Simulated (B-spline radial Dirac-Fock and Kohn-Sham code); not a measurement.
# Compton profile of Ra⁷⁰⁺

System: the Ra⁷⁰⁺ ion in the configuration 1s2 2s2 2p6 3s2 3p6.

Model: the impulse approximation on configuration-average Dirac-Fock orbitals. Program: a radial finite-basis atomic code. pz is in atomic units of momentum; subshell profiles are per electron, for a selection of subshells; open shells are spread over both j values by their weights.

```
 pz   J total   J 2s1/2   J 3s1/2   J 3p3/2
  0    0.4876    0.0281    0.0567    0.0362
0.8    0.4863    0.0280    0.0561    0.0362
  1    0.4855    0.0280    0.0558    0.0362
1.2    0.4847    0.0279    0.0554    0.0362
1.4    0.4836    0.0279    0.0549    0.0362
1.6    0.4824    0.0278    0.0544    0.0362
1.8    0.4810    0.0278    0.0538    0.0362
  2    0.4795    0.0277    0.0532    0.0362
2.5    0.4749    0.0275    0.0513    0.0361
  3    0.4694    0.0273    0.0490    0.0360
  4    0.4553    0.0266    0.0438    0.0356
  5    0.4376    0.0259    0.0380    0.0348
  7    0.3927    0.0239    0.0262    0.0317
 10    0.3129    0.0203    0.0128    0.0237
 15    0.1976    0.0137   0.00535   0.00976
 20    0.1331   0.00818   0.00503   0.00322
 30   0.07687   0.00226   0.00233   0.00189
 40   0.04528  0.000832  0.000524   0.00138
 60   0.01684  0.000680  0.000170  0.000350
100  0.003984  0.000305  8.72e-05  2.33e-05
```

J(0) = 0.4876. The 3p3/2 subshell gives the largest part, 30 %.

Mean momentum ⟨p⟩ by subshell (a.u.): 1s1/2 102, 2s1/2 36.9, 2p1/2 47.9, 2p3/2 39.7, 3s1/2 19.9, 3p1/2 23.5, 3p3/2 21.1.

Values without a named source are computed, but for edge energies of neutral atoms, which are taken from tables.
